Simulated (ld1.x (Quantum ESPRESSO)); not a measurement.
## PBE TM semilocal dataset for thorium, scalar-relativistic all-electron reference.

ld1.x (Quantum ESPRESSO) 7.5 was run on this input:

```
&input
   title='Th', zed=90., rel=1, dft='PBE', iswitch=3,
   config='[Rn] 5f0 6d2 7s2 7p0',
   nld=4, rlderiv=4.20, eminld=-4.0, emaxld=5.0, deld=0.02
 /
 &inputp
   pseudotype=1, tm=.true., lloc=0,
   nlcc=.true., new_core_ps=.true., rcore=0.65,
   file_pseudopw='Th.pp', file_wfcaegen='ae.wfc', file_wfcncgen='nc.wfc'
 /
4
6P  2  1   6.00   0.00  2.70  2.70  0.0
6D  3  2   2.00   0.00  2.35  2.35  0.0
5F  4  3   0.00   0.00  1.40  1.40  0.0
7S  1  0   2.00   0.00  3.85  3.85  0.0
 &test
   configts(1)='5f0 6p6 6d2 7s2 7p0'
 /
```

Command:

```bash
ld1.x < Th.in > Th.out
```

The program printed (shortened: banner, matrices, multipoles, cross overlaps and the repeated all-electron block are left out):

```
Program LD1 v.7.5
     --------------------------- All-electron run ----------------------------

     Th
     scalar relativistic calculation

     atomic number is 90.00
     dft =PBE   lsd =0 sic =0 latt =0  beta=0.20 tr2=1.0E-14
     Exchange-correlation= PBE
                           (   1   4   3   4   0   0   0)
     mesh =1289 r(mesh) =  99.50325 a.u. xmin = -7.00 dx = 0.01250
     1 Ry =  13.60569312 eV, c = 137.03599908

     n l     nl                  e(Ry)          e(Ha)          e(eV)
     1 0     1S 1( 2.00)     -8089.5431     -4044.7715   -110063.8403
     2 0     2S 1( 2.00)     -1500.0551      -750.0275    -20409.2891
     2 1     2P 1( 6.00)     -1254.6239      -627.3120    -17070.0280
     3 0     3S 1( 2.00)      -375.9619      -187.9809     -5115.2219
     3 1     3P 1( 6.00)      -307.4729      -153.7365     -4183.3821
     4 0     4S 1( 2.00)       -94.5304       -47.2652     -1286.1518
     4 1     4P 1( 6.00)       -72.1496       -36.0748      -981.6452
     3 2     3D 1(10.00)      -246.2264      -123.1132     -3350.0809
     5 0     5S 1( 2.00)       -20.8196       -10.4098      -283.2655
     5 1     5P 1( 6.00)       -14.0063        -7.0031      -190.5651
     4 2     4D 1(10.00)       -48.9976       -24.4988      -666.6457
     6 0     6S 1( 2.00)        -3.3726        -1.6863       -45.8869
     5 2     5D 1(10.00)        -6.6807        -3.3403       -90.8955
     4 3     4F 1(14.00)       -24.2109       -12.1054      -329.4061
     6 1     6P 1( 6.00)        -1.7146        -0.8573       -23.3285
     5 3     5F 1( 0.00)        -0.2796        -0.1398        -3.8045
     6 2     6D 1( 2.00)        -0.2267        -0.1133        -3.0843
     7 0     7S 1( 2.00)        -0.3244        -0.1622        -4.4131
     7 1     7P 1( 0.00)        -0.0917        -0.0459        -1.2482

     final scf error:  5.5E-15 reached in  25 iterations

     Etot =  -52895.233354 Ry,  -26447.616677 Ha, -719676.312682 eV

     Ekin =   61732.312656 Ry,   30866.156328 Ha,  839910.901767 eV
     Encl = -133468.827397 Ry,  -66734.413699 Ha,-1815935.907054 eV
     Eh   =   19748.167878 Ry,    9874.083939 Ha,  268687.511892 eV
     Exc  =    -906.886491 Ry,    -453.443245 Ha,  -12338.819287 eV

     normalization and overlap integrals

     s(1S/1S) =  1.000000  <r> =   0.0141  <r2> =    0.0003  r(max) =   0.0084
     s(2S/2S) =  1.000000  <r> =   0.0592  <r2> =    0.0042  r(max) =   0.0498
     s(2P/2P) =  1.000000  <r> =   0.0549  <r2> =    0.0037  r(max) =   0.0423
     s(3S/3S) =  1.000000  <r> =   0.1527  <r2> =    0.0267  r(max) =   0.1405
     s(3P/3P) =  1.000000  <r> =   0.1565  <r2> =    0.0284  r(max) =   0.1441
     s(4S/4S) =  1.000000  <r> =   0.3316  <r2> =    0.1240  r(max) =   0.3167
     s(4P/4P) =  1.000000  <r> =   0.3565  <r2> =    0.1442  r(max) =   0.3371
     s(3D/3D) =  1.000000  <r> =   0.1422  <r2> =    0.0236  r(max) =   0.1165
     s(5S/5S) =  1.000000  <r> =   0.6972  <r2> =    0.5430  r(max) =   0.6621
     s(5P/5P) =  1.000000  <r> =   0.7848  <r2> =    0.6909  r(max) =   0.7318
     s(4D/4D) =  1.000000  <r> =   0.3707  <r2> =    0.1581  r(max) =   0.3371
     s(6S/6S) =  1.000000  <r> =   1.5341  <r2> =    2.6264  r(max) =   1.4193
     s(5D/5D) =  1.000000  <r> =   0.9287  <r2> =    0.9792  r(max) =   0.8292
     s(4F/4F) =  1.000000  <r> =   0.3702  <r2> =    0.1610  r(max) =   0.2975
     s(6P/6P) =  1.000000  <r> =   1.8774  <r2> =    3.9618  r(max) =   1.6698
     s(5F/5F) =  1.000000  <r> =   1.6009  <r2> =    3.2182  r(max) =   1.1476
     s(6D/6D) =  1.000000  <r> =   3.1485  <r2> =   11.7241  r(max) =   2.4295
     s(7S/7S) =  1.000000  <r> =   4.0641  <r2> =   18.6376  r(max) =   3.5349
     s(7P/7P) =  1.000000  <r> =   5.9758  <r2> =   40.9644  r(max) =   4.8924

     ------------------------ End of All-electron run ------------------------

     --------------------- Generating NC pseudopotential ---------------------

      Generating local pot.: lloc=0, matching radius rcloc =   3.8500

      Computing core charge for nlcc:

       r > 0.65 : true rho core
      Core charge pseudized with two Bessel functions
      Integrated core pseudo-charge :  35.09

      Wfc   6P  rcut= 2.719  Using Troullier-Martins method

      Wfc   6D  rcut= 2.340  Using Troullier-Martins method

      Wfc   5F  rcut= 1.384  Using Troullier-Martins method

     ------------------- End of pseudopotential generation -------------------

     Computing logarithmic derivative in   4.18480

       Warning: n=3, l=1 expected 1 nodes, found 0
       Setting wfc to zero for this iteration
       (This warning will only be printed once per wavefunction)

     Computing logarithmic derivative in   4.18480
     Computing the partial wave expansion
       no projector for channel:   0
     R is outside the sphere for l=    1 j= 0.00
     R is outside the sphere for l=    2 j= 0.00
     R is outside the sphere for l=    3 j= 0.00

     ---------------------- Testing the pseudopotential ----------------------

     Th
     scalar relativistic calculation

     atomic number is 90.00   valence charge is 10.00
     dft =PBE   lsd =0 sic =0 latt =0  beta=0.20 tr2=1.0E-14
     mesh =1289 r(mesh) =  99.50325 xmin = -7.00 dx = 0.01250

     n l     nl             e AE (Ry)        e PS (Ry)    De AE-PS (Ry)
     4 3     5F   1( 0.00)       -0.27963       -0.27956       -0.00006
     2 1     6P   1( 6.00)       -1.71462       -1.71462        0.00000
     3 2     6D   1( 2.00)       -0.22669       -0.22669       -0.00000
     1 0     7S   1( 2.00)       -0.32436       -0.32436        0.00000
     3 1     7P   1( 0.00)       -0.09174       -0.09174        0.00000

     eps = 4.2E-16  iter =  6

     Etot =  -52895.233354 Ry,  -26447.616677 Ha, -719676.312682 eV
     Etotps =  -155.762219 Ry,     -77.881109 Ha,   -2119.252949 eV

     Ekin =      12.567454 Ry,       6.283727 Ha,     170.988926 eV
     Encl =     -61.301161 Ry,     -30.650580 Ha,    -834.044784 eV
     Ehrt =      36.060121 Ry,      18.030060 Ha,     490.622938 eV
     Ecxc =    -118.578614 Ry,     -59.289307 Ha,   -1613.344237 eV
     (Ecc =    -109.605638 Ry,     -54.802819 Ha,   -1491.260671 eV)
     Epseu=     -24.510019 Ry,     -12.255009 Ha,    -333.475792 eV

     ---------------------- End of pseudopotential test ----------------------
```

Generation and configuration tests took about 2.6 s on one core of a shared server CPU.

Transferability test of the new file with ld1.x, input:

```
&input
   title='Th', zed=90., rel=1, dft='PBE', iswitch=2,
   config='[Rn] 5f0 6d2 7s2 7p0'
 /
 &test
   file_pseudo='Th.pp', nconf=8,
   configts(1)='5f0 6p6 6d2 7s2 7p0',
   configts(2)='5f0 6p6 6d2 7s1 7p0',
   configts(3)='5f0 6p6 6d2 7s0 7p0',
   configts(4)='5f0 6p6 6d1 7s0 7p0',
   configts(5)='5f1 6p6 6d2 7s0 7p0',
   configts(6)='5f0 6p6 6d2.5 7s1.5 7p0',
   configts(7)='5f1 6p6 6d1 7s1 7p0',
   configts(8)='5f0 6p6 6d3 7s0 7p0'
 /
```

```bash
ld1.x < Th.test.in > Th.test.out
```

Pseudopotential blocks of its output, shortened (energy terms left out; the distinct warnings before each block abridged to one line each):

```
     Warning: n=3, l=1 expected 1 nodes, found 0
     ---------------------- Testing the pseudopotential ----------------------

     n l     nl             e AE (Ry)        e PS (Ry)    De AE-PS (Ry)
     4 3     5F   1( 0.00)       -0.27963       -0.27956       -0.00006
     2 1     6P   1( 6.00)       -1.71462       -1.71462        0.00000
     3 2     6D   1( 2.00)       -0.22669       -0.22669       -0.00000
     1 0     7S   1( 2.00)       -0.32436       -0.32436        0.00000
     3 1     7P   1( 0.00)       -0.09174       -0.09174        0.00000

     eps = 8.7E-15  iter = 25

     Etot =  -52895.233354 Ry,  -26447.616677 Ha, -719676.312682 eV
     Etotps =  -155.762219 Ry,     -77.881110 Ha,   -2119.252954 eV

     ---------------------- End of pseudopotential test ----------------------

          ---------------------- Testing the pseudopotential ----------------------

     n l     nl             e AE (Ry)        e PS (Ry)    De AE-PS (Ry)
     4 3     5F   1( 0.00)       -0.71913       -0.71205       -0.00708  !
     2 1     6P   1( 6.00)       -2.15573       -2.15099       -0.00474
     3 2     6D   1( 2.00)       -0.63586       -0.63462       -0.00123
     1 0     7S   1( 1.00)       -0.69505       -0.69553        0.00048
     3 1     7P   1( 0.00)       -0.40335       -0.40335        0.00000

     eps = 2.0E-15  iter = 19

     Etot =  -52894.727230 Ry,  -26447.363615 Ha, -719669.426515 eV
     Etotps =  -155.255745 Ry,     -77.627872 Ha,   -2112.362016 eV
     dEtot_ae =       0.506124 Ry
     dEtot_ps =       0.506475 Ry,   Delta E=      -0.000351 Ry

     ---------------------- End of pseudopotential test ----------------------

          ---------------------- Testing the pseudopotential ----------------------

     n l     nl             e AE (Ry)        e PS (Ry)    De AE-PS (Ry)
     4 3     5F   1( 0.00)       -1.22170       -1.20550       -0.01621  !
     2 1     6P   1( 6.00)       -2.65779       -2.64768       -0.01011  !
     3 2     6D   1( 2.00)       -1.09477       -1.09257       -0.00220
     1 0     7S   1( 0.00)       -1.10208       -1.10438        0.00230
     3 1     7P   1( 0.00)       -0.75482       -0.75482        0.00000

     eps = 1.5E-15  iter = 14

     Etot =  -52893.831816 Ry,  -26446.915908 Ha, -719657.243787 eV
     Etotps =  -154.358832 Ry,     -77.179416 Ha,   -2100.158900 eV
     dEtot_ae =       1.401538 Ry
     dEtot_ps =       1.403387 Ry,   Delta E=      -0.001849 Ry

     ---------------------- End of pseudopotential test ----------------------

          ---------------------- Testing the pseudopotential ----------------------

     n l     nl             e AE (Ry)        e PS (Ry)    De AE-PS (Ry)
     4 3     5F   1( 0.00)       -1.90252       -1.87926       -0.02326  !
     2 1     6P   1( 6.00)       -3.32403       -3.31114       -0.01289  !
     3 2     6D   1( 1.00)       -1.68119       -1.67790       -0.00330
     1 0     7S   1( 0.00)       -1.60700       -1.60946        0.00246
     3 1     7P   1( 0.00)       -1.19081       -1.19081        0.00000

     eps = 1.8E-15  iter = 12

     Etot =  -52892.448702 Ry,  -26446.224351 Ha, -719638.425564 eV
     Etotps =  -152.978378 Ry,     -76.489189 Ha,   -2081.376870 eV
     dEtot_ae =       2.784652 Ry
     dEtot_ps =       2.783841 Ry,   Delta E=       0.000811 Ry

     ---------------------- End of pseudopotential test ----------------------

          ---------------------- Testing the pseudopotential ----------------------

     n l     nl             e AE (Ry)        e PS (Ry)    De AE-PS (Ry)
     4 3     5F   1( 1.00)       -0.43519       -0.41518       -0.02001  !
     2 1     6P   1( 6.00)       -1.92276       -1.91115       -0.01161  !
     3 2     6D   1( 2.00)       -0.51070       -0.51362        0.00291
     1 0     7S   1( 0.00)       -0.61451       -0.62448        0.00996  !
     3 1     7P   1( 0.00)       -0.35707       -0.35707        0.00000

     eps = 7.5E-15  iter = 12

     Etot =  -52894.648569 Ry,  -26447.324284 Ha, -719668.356273 eV
     Etotps =  -155.152919 Ry,     -77.576459 Ha,   -2110.963000 eV
     dEtot_ae =       0.584785 Ry
     dEtot_ps =       0.609300 Ry,   Delta E=      -0.024515 Ry

     ---------------------- End of pseudopotential test ----------------------

          ---------------------- Testing the pseudopotential ----------------------

     n l     nl             e AE (Ry)        e PS (Ry)    De AE-PS (Ry)
     4 3     5F   1( 0.00)       -0.24255       -0.24003       -0.00253
     2 1     6P   1( 6.00)       -1.67947       -1.67759       -0.00188
     3 2     6D   1( 2.50)       -0.20503       -0.20474       -0.00030
     1 0     7S   1( 1.50)       -0.30962       -0.31028        0.00066
     3 1     7P   1( 0.00)       -0.08520       -0.08520        0.00000

     eps = 6.2E-15  iter = 22

     Etot =  -52895.182904 Ry,  -26447.591452 Ha, -719675.626270 eV
     Etotps =  -155.711383 Ry,     -77.855691 Ha,   -2118.561288 eV
     dEtot_ae =       0.050450 Ry
     dEtot_ps =       0.050837 Ry,   Delta E=      -0.000386 Ry

     ---------------------- End of pseudopotential test ----------------------

          ---------------------- Testing the pseudopotential ----------------------

     n l     nl             e AE (Ry)        e PS (Ry)    De AE-PS (Ry)
     4 3     5F   1( 1.00)       -0.51646       -0.49835       -0.01811  !
     2 1     6P   1( 6.00)       -2.00307       -1.99279       -0.01028  !
     3 2     6D   1( 1.00)       -0.56527       -0.56736        0.00209
     1 0     7S   1( 1.00)       -0.65626       -0.66381        0.00755  !
     3 1     7P   1( 0.00)       -0.38464       -0.38464        0.00000

     eps = 3.2E-15  iter = 16

     Etot =  -52894.745824 Ry,  -26447.372912 Ha, -719669.679506 eV
     Etotps =  -155.256707 Ry,     -77.628353 Ha,   -2112.375104 eV
     dEtot_ae =       0.487529 Ry
     dEtot_ps =       0.505513 Ry,   Delta E=      -0.017983 Ry

     ---------------------- End of pseudopotential test ----------------------

          ---------------------- Testing the pseudopotential ----------------------

     n l     nl             e AE (Ry)        e PS (Ry)    De AE-PS (Ry)
     4 3     5F   1( 0.00)       -0.62495       -0.61406       -0.01089  !
     2 1     6P   1( 6.00)       -2.06656       -2.05916       -0.00740  !
     3 2     6D   1( 3.00)       -0.57476       -0.57386       -0.00090
     1 0     7S   1( 0.00)       -0.65017       -0.65299        0.00282
     3 1     7P   1( 0.00)       -0.37413       -0.37413        0.00000

     eps = 7.2E-15  iter = 19

     Etot =  -52894.660138 Ry,  -26447.330069 Ha, -719668.513681 eV
     Etotps =  -155.185586 Ry,     -77.592793 Ha,   -2111.407459 eV
     dEtot_ae =       0.573216 Ry
     dEtot_ps =       0.576633 Ry,   Delta E=      -0.003417 Ry

     ---------------------- End of pseudopotential test ----------------------
```
